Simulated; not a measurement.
W3+, configuration [Xe] 4f14 5d3.

Method: scalar-relativistic Kohn-Sham, PBE, spin-polarised, spherical densities, finite nucleus; open shells are filled with parallel spins first (spin-orbit coupling, left out, can overturn this in heavy ions); Fermi nuclear charge, rms radius 5.3658 fm; computed with a radial shooting solver on a logarithmic mesh with Libxc functionals.

Energy parts (hartree):
total: -16138.2193
kinetic: 17775.6655
electron-nucleus: -39821.3815
Hartree: 6229.4317
exchange-correlation: -321.9350

Orbitals (lengths in bohr, moments of r in powers of bohr; r(max) is where P^2 peaks):
orbital  occ.  eigenvalue (hartree)   r(max)       <r^4>      <r>
1s down     1             -2554.048  0.01146   5.819e-07  0.01835
1s up       1             -2554.048  0.01146   5.819e-07  0.01835
2s up       1             -441.7350  0.06568  0.00008754  0.07758
2s down     1             -441.7293  0.06568  0.00008754  0.07758
2p up       3             -386.5434  0.05388  0.00006873  0.06944
2p down     3             -386.5389  0.05388  0.00006873  0.06944
3s up       1             -102.5539   0.1853    0.003218   0.2011
3s down     1             -102.5525   0.1853    0.003218   0.2011
3p up       3             -86.20183   0.1834    0.003462   0.2013
3p down     3             -86.20020   0.1834    0.003462   0.2013
3d up       5             -67.36945   0.1494    0.002676   0.1824
3d down     5             -67.36586   0.1494    0.002676   0.1824
4s up       1             -22.00196   0.4206     0.07553   0.4496
4s down     1             -21.99722   0.4207     0.07553   0.4496
4p up       3             -16.63635   0.4412      0.1007   0.4780
4p down     3             -16.63202   0.4412      0.1007   0.4780
4d up       5              -9.82869   0.4522      0.1484   0.5114
4d down     5              -9.82347   0.4522      0.1479   0.5112
5s up       1              -3.98703   0.9638       2.395    1.067
5s down     1              -3.93267   0.9599       2.333    1.060
5p up       3              -2.66897    1.092       4.575    1.240
5p down     3              -2.59635    1.085       4.461    1.231
4f up       7              -2.28878   0.4288      0.5116   0.6084
4f down     7              -2.27660   0.4286      0.4859   0.6042
5d up       3              -1.18031    1.440       20.78    1.749
5d down     0              -1.08961    1.426       21.42    1.754
6s up       0              -1.06668    2.353       79.29    2.585
6s down     0              -0.99101    2.371       81.59    2.602
6p up       0              -0.78351    2.858       168.7    3.122

The highest occupied level is 5d up at -32.118 eV. Summed over all electrons, <r^2> = 35.80 bohr^2, which gives a Langevin (diamagnetic) susceptibility term of -28.4 x 10^-6 cm^3/mol. The spin density at the nucleus is -16.11 e/bohr^3 (1s -0.07, 2s -1.13, 3s 0.18, 4s 1.25, 5s -16.34). Spin moment in Bohr magnetons: 3.

Time and hardware: the calculation behind this took 0.31 s of wall time on one thread of Intel Xeon Platinum 8375C. The host was shared, so the time is rough.
